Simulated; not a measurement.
Ideal-gas functions of `[SH][Al]1[CH2][SiH2]1` at 800 K and 1 bar, from a frequency run at PBE0-D4/def2-TZVP.

Molar mass 104.19 g/mol, point group C1 (symmetry number 1), electronic degeneracy 1, moments of inertia 41.105, 352.427, 384.416 u Å². Harmonic wavenumbers (cm⁻¹, unscaled): 92, 111, 122, 295, 324, 390, 474, 574, 582, 633, 675, 764, 848, 856, 920, 1340, 2197, 2215, 2705, 3059, 3147.

Use S(trans) = R[1.5 ln M + 2.5 ln T − 1.1517]; rotational temperatures θ = 24.2544 K / I; S(rot) = R[ln(√π/σ · √(T³/θAθBθC)) + 1.5]; for each mode x = 1.438777 ν̃/T, S = R[x/(eˣ − 1) − ln(1 − e⁻ˣ)] and H = RT x/(eˣ − 1); 1 cm⁻¹ = 0.0119627 kJ/mol; R = 8.31446 J/(mol·K).

Q: By hand: the entropy, in J/(mol·K).

A: Translation 187.3. Rotation: θ = 0.5901, 0.0688, 0.0631 K, giving 125.4. Vibration, mode by mode: 23.28, 21.73, 20.94, 13.68, 12.92, 11.43, 9.89, 8.41, 8.30, 7.67, 7.19, 6.30, 5.57, 5.50, 5.02, 2.76, 0.81, 0.78, 0.38, 0.22, 0.19, in all 173.0. Electronic 0.0. Sum 485.7 J/(mol·K).

Q: By hand: H − E and G − E in kJ/mol, counted from the electronic energy.

A: Zero-point energy ½ × 22323 × 0.0119627 = 133.5; thermal vibration 65.8; translation, rotation and pV give 4 RT = 26.6. H − E = 225.9 kJ/mol, and G − E = 225.9 − 800 × 485.7/1000 = -162.7 kJ/mol.

Vibration gives 36 % of the entropy, 65.9 J/(mol·K) of it from the modes under 150 cm⁻¹: soft modes count most, and the harmonic formula is weakest for them. The sum counts one conformer and one mirror image; others add a mixing term.

Wall times of runs on this molecule (9 atoms): PBE0-D4/def2-TZVP relaxation, 50 s; PBE0-D4/def2-TZVP vibrational analysis, 2.2 min. They ran on 2 threads of AMD EPYC 7B13. The hosts were shared, so the times are rough. The program was a development build.
